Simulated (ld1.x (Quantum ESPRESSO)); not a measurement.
indium: RRKJ pseudisation with PBE, scalar-relativistic reference atom.

```
Element                 : indium
Generator               : ld1.x (Quantum ESPRESSO) 7.5
Type                    : norm-conserving RRKJ (Kleinman–Bylander form)
Functional              : PBE
Relativity              : scalar-relativistic
Frozen core             : [Ar] 3d10
Valence charge          : 21
Reference configuration : 4s2 4p6 4d10 5s2 5p1
Partial waves           : 4s (bound): rc 1.15 bohr; 4p (bound): rc 1.30 bohr; 4d (bound): rc 1.00 bohr
Local potential         : all-electron potential smoothed inside 0.80 bohr (lloc = -1)
Core correction         : Bessel-smoothed model core, default radius (core density twice the valence density)
rho0                    : 0.01
```

Occupied shells without a wave of their own: 5p, 5s. They enter only through the test configuration that unscreens the potential, and ld1.x also counts them in the model core charge.

All-electron outer shells of the reference configuration (PBE, scalar-relativistic, ld1.x):

| shell | level (eV) | outermost node (bohr) | outermost maximum (bohr) |
| --- | --- | --- | --- |
| 3p | -649.14 | 0.14 | 0.31 |
| 3d | -432.71 | – | 0.26 |
| 4s | -119.66 | 0.41 | 0.77 |
| 4p | -78.13 | 0.42 | 0.82 |
| 4d | -18.62 | 0.40 | 0.94 |
| 5s | -8.21 | 1.02 | 2.16 |
| 5p | -2.52 | 1.14 | 2.85 |

Task: Is a potential produced?

Result: No. ld1.x (Quantum ESPRESSO) 7.5 stopped with "run_pseudo: Errors in PS-KS equation": the pseudo-atom solver did not find the valence states with the expected number of nodes, which is the usual sign of a ghost state. Before that it printed "Warning: n=2, l=0 expected 1 nodes, found 2".

Time and hardware: the run behind this lasted 1.4 s of wall time on one thread (processor not recorded).
